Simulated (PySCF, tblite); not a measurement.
Isomers of C5H10Cl2Si, one GFN2-xTB conformer each. Single-point energies are computed at PBE0/pcSseg-1 (PySCF, gas phase, no added dispersion term), electronic only.

| SMILES | GFN2-xTB relative energy (kcal/mol) |
| --- | --- |
| C[C@@H]1[SiH2]C[C@@H]1C(Cl)Cl | 19.5 |
| C=C[SiH2][C@](C)(Cl)CCl | 31.0 |
| ClC[Si@H](Cl)CC1CC1 | 0.0 |

Conformers: `[CH3:1][C@@H:2]1[SiH2:3][CH2:4][C@@H:5]1[CH:6]([Cl:7])[Cl:8]` with C4–C5–C6–Cl7 71°, C1–C2–Si3–C4 -138°, C2–Si3–C4–C5 13°, Si3–C4–C5–C6 105°, C1–C2–C5–C4 144°; `[CH2:1]=[CH:2][SiH2:3][C@:4]([CH3:5])([Cl:6])[CH2:7][Cl:8]` with C1–C2–Si3–C4 108°, C2–Si3–C4–C5 -172°, Si3–C4–C7–Cl8 -56°; `[Cl:1][CH2:2][Si@H:3]([Cl:4])[CH2:5][CH:6]1[CH2:7][CH2:8]1` with Cl1–C2–Si3–Cl4 -179°, C2–Si3–C5–C6 58°, Si3–C5–C6–C7 -157°.

Question: What does PBE0/pcSseg-1 give for the same structures?

Answer: 
```
                       SMILES  PBE0/pcSseg-1 E (Eh)  PBE0/pcSseg-1 (kcal/mol)  GFN2-xTB (kcal/mol)  point group
          ClC[Si@H](Cl)CC1CC1           -1405.74164                       0.0                  0.0           C1
      C=C[SiH2][C@](C)(Cl)CCl           -1405.68452                      35.8                 31.0           C1
C[C@@H]1[SiH2]C[C@@H]1C(Cl)Cl           -1405.68134                      37.8                 19.5           C1
```

Both levels put the same isomer lowest; measured from each level's own lowest isomer, the values differ by up to 18.3 kcal/mol (C[C@@H]1[SiH2]C[C@@H]1C(Cl)Cl: 19.5 against 37.8). As drawn, the lowest has a three-membered ring, which the highest lacks; the highest has a four-membered ring, which the lowest lacks. Neighbours under 2.5 kcal/mol apart (C=C[SiH2][C@](C)(Cl)CCl and C[C@@H]1[SiH2]C[C@@H]1C(Cl)Cl) can change places with a better method, another conformer or zero-point energy.

Question: Which frontier levels, dipoles and rotational constants go with these structures?

Answer: 
```tsv
SMILES	HOMO (eV, PBE0/pcSseg-1)	LUMO (eV)	dipole (D)	A, B, C (MHz)
ClC[Si@H](Cl)CC1CC1	-7.84	0.25	0.81	1061, 998.8, 587.2
C=C[SiH2][C@](C)(Cl)CCl	-7.88	-0.58	0.38	1270, 1039, 740.7
C[C@@H]1[SiH2]C[C@@H]1C(Cl)Cl	-7.85	0.01	2.14	1790, 855.8, 815.0
```

Question: What happens when harmonic zero-point energies from GFN2-xTB frequencies are added?

Answer: 
| SMILES | ZPE (kcal/mol) | electronic (kcal/mol) | with ZPE (kcal/mol) |
| --- | --- | --- | --- |
| ClC[Si@H](Cl)CC1CC1 | 85.7 | 0.0 | 0.0 |
| C=C[SiH2][C@](C)(Cl)CCl | 82.6 | 35.8 | 32.7 |
| C[C@@H]1[SiH2]C[C@@H]1C(Cl)Cl | 84.7 | 37.8 | 36.8 |

The zero-point energies span 3.1 kcal/mol. The order is unchanged.

Wall times with 18 atoms in the input: PBE0/pcSseg-1 NMR shielding in PySCF (3 runs), 36 s to 2.1 min each. They ran on one thread of various Arm Neoverse and Intel Xeon processors. The times give a sense of scale. The hosts were shared with other jobs, which can slow a run.
